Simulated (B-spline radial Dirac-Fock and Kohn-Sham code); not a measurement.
Model: Dirac-Fock densities. Program: a B-spline atomic structure program.

**Question.** This computed X-ray form factor belongs to an atom or ion in its tabulated ground configuration. Which?

```tsv
sin θ/λ (Å⁻¹)	f₀
0.05	62.899
0.1	62.599
0.35	58.380
0.7	47.613
1.1	34.760
1.2	32.021
1.6	23.518
5	6.741
6	5.381
```

**Answer.** Am³²⁺, with 63 electrons in [Kr] 4d10 4f14 5s2 5p1. f₀ tends to the number of electrons as s goes to zero, which the first rows give only roughly, and the rate of fall reflects the nuclear charge, 95.
